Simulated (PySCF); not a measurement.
F3Y, charge +1, doublet, at a GFN2-xTB geometry (such geometries of metal compounds can be far from the true shape) (the multiplicity is a formal guess) (core potentials on Y).

PySCF was given this input:
```python
from pyscf import gto, scf, dft

mol = gto.M(
    atom='''
Y     0.088074   -0.186153   -0.443591
F    -1.566649   -0.606850    0.722451
F    -0.122331    1.824692   -0.011179
F     1.307327   -0.411179    1.210957
''',
    basis='def2-svp',
    ecp={'Y': 'def2-svp'},
    charge=1,
    spin=1,
    verbose=4,
)

mf = dft.UKS(mol)
mf.xc = 'lc_wpbe'
mf.kernel()
```

Question: Estimate the <S^2> that LC-WPBE/def2-SVP run with PySCF returns for this input.

Answer: 0.769

Question: Give the HOMO energy at the level LC-WPBE/def2-SVP.

Answer: -18.39 eV

These values belong to the state on which the SCF converged, which isn't shown to be the lowest.

Question: Roughly what does it cost on one core?

Answer: very roughly 17 core-seconds.
